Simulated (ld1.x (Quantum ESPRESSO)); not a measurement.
# BP86 ultrasoft dataset for indium (In), scalar-relativistic all-electron reference.

ld1.x (Quantum ESPRESSO) 7.5 was run on this input:

```
&input
   title='In', zed=49., rel=1, dft='BP', iswitch=3,
   config='[Kr] 4d10 5s1 5p0',
   nld=2, rlderiv=3.05, eminld=-4.0, emaxld=5.0, deld=0.02
 /
 &inputp
   pseudotype=3, tm=.true., lloc=-1, rcloc=1.75,
   nlcc=.true., new_core_ps=.true.,
   which_augfun='PSQ', rmatch_augfun=1.55,
   file_pseudopw='In.UPF', file_wfcaegen='ae.wfc', file_wfcncgen='nc.wfc', file_beta='beta', file_chi='chi', file_wfcusgen='us.wfc'
 /
4
5S  1  0   1.00   0.00  1.40  1.80  0.0
5S  1  0   0.00   0.20  1.40  1.80  0.0
5P  2  1   0.00   0.00  2.15  2.80  0.0
5P  2  1   0.00   0.70  2.15  2.80  0.0
 &test
   configts(1)='5s1 5p0'
 /
```

Command:

```bash
ld1.x < In.in > In.out
```

The program printed (shortened: banner, matrices, multipoles, cross overlaps and the repeated all-electron block are left out):

```
[... start of the log left out ...]
     --------------------- Generating US pseudopotential ---------------------

      Generating local potential from pseudized AE potential:
      Matching radius rcloc =   1.7500

      Local pseudo, rcloc= 1.747 Estimated cut-off energy=     7.73 Ry

      Computing core charge for nlcc:

       r > 2.19 : true rho core
      Core charge pseudized with two Bessel functions
      Integrated core pseudo-charge :   7.59
      Wfc-us  5S rcutus= 1.792  Estimated cut-off energy=    12.96 Ry
      Wfc-us  5S rcutus= 1.792  Estimated cut-off energy=    15.37 Ry
      Wfc-us  5P rcutus= 2.810  Estimated cut-off energy=     9.81 Ry
      Wfc-us  5P rcutus= 2.810  Estimated cut-off energy=    16.58 Ry

     Q pseudized with Bessel functions
     Expected ecutrho=     102.3020 due to l1=  1   l2=  1

       Warning: n=1, l=0 expected 0 nodes, found 1
       Setting wfc to zero for this iteration
       (This warning will only be printed once per wavefunction)

       Zero norm: self consistency problem; state:  1 (l=  0, j=0.0)

     ------------------- End of pseudopotential generation -------------------

     Computing logarithmic derivative in   3.04789

 %%%%%%%%%%%%%%%%%%%%%%%%%%%%%%%%%%%%%%%%%%%%%%%%%%%%%%%%%%%%%%%%%%%%%%%%%%%%%%
     Error in routine chargeps (1):
     negative rho
 %%%%%%%%%%%%%%%%%%%%%%%%%%%%%%%%%%%%%%%%%%%%%%%%%%%%%%%%%%%%%%%%%%%%%%%%%%%%%%

     stopping ...
```

The run stopped because the pseudo-density turned negative during the self-consistent test, most likely because a state had been found with a wrong node count and its wave set to zero before.

The run took about 0.92 s on one core of a shared server CPU.
